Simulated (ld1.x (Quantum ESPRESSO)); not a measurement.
## Building the PAW potential for Cu (LDA (PZ), scalar-relativistic).

copper (Cu), PAW, made with ld1.x (Quantum ESPRESSO) 7.5 (LDA (PZ), scalar-relativistic). Core [Ar], reference 3d10 4s1 4p0. Waves: 4s (bound): rcut 1.85, rcutus 2.40 bohr; 4s channel at 0.25 Ry: rcut 1.85, rcutus 2.40 bohr; 4p (bound, empty): rcut 2.25, rcutus 2.60 bohr; 4p channel at 0.35 Ry: rcut 2.25, rcutus 2.60 bohr; 3d (bound): rcut 0.80, rcutus 0.95 bohr; 3d channel at 1.3 Ry: rcut 0.80, rcutus 0.95 bohr. Local part: all-electron potential smoothed inside 2.20 bohr (lloc = -1). Core correction: Bessel-smoothed model core, default radius (core density twice the valence density). Augmentation charge: PSQ, radius 0.70 bohr.

All-electron outer shells of the reference configuration (LDA (PZ), scalar-relativistic, ld1.x):

| shell | level (eV) | outermost node (bohr) | outermost maximum (bohr) |
| --- | --- | --- | --- |
| 3s | -114.15 | 0.29 | 0.61 |
| 3p | -72.03 | 0.26 | 0.62 |
| 3d | -5.32 | – | 0.60 |
| 4s | -4.87 | 0.89 | 2.24 |
| 4p | -0.79 | 0.98 | 3.52 |

(1) Does this generation succeed?

Answers

(1) No. ld1.x (Quantum ESPRESSO) 7.5 stopped with "new_paw_hamiltonian: negative rho": the spherical valence density built from the smooth waves and the augmentation charge turned negative at some radius.

Timing: the run behind this lasted 0.64 s of wall time on one thread (processor not recorded).
